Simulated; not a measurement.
Mo(NCO)F5 (MoCNOF₅). The state is a singlet with charge 0. Geometry relaxed at PBE-D4/def2-SVP.

Cartesian coordinates in Å:
```
Mo -0.397 -0.597 0.412
N 0.536 0.799 -0.549
C 1.122 1.683 -1.161
O 1.685 2.530 -1.747
F -1.293 -1.934 1.331
F 0.385 -1.896 -0.649
F -1.211 0.655 1.506
F -1.824 -0.496 -0.764
F 0.997 -0.745 1.620
```

In the def2 sets Mo takes a core potential; there is no spin–orbit coupling.

Task: Estimate the harmonic wavenumbers at RKS PBE-D4/def2-SVP (unscaled). Is this a minimum?

Result: 47, 47, 145, 154, 154, 251, 273, 273, 291, 309, 309, 427, 602, 602, 625, 655, 696, 716, 716, 1434, 2303 cm⁻¹. Yes, no mode is imaginary beyond noise. Zero-point energy 66.0 kJ/mol. Run time 89 s (2 threads of AMD EPYC 7R13 on a shared host).
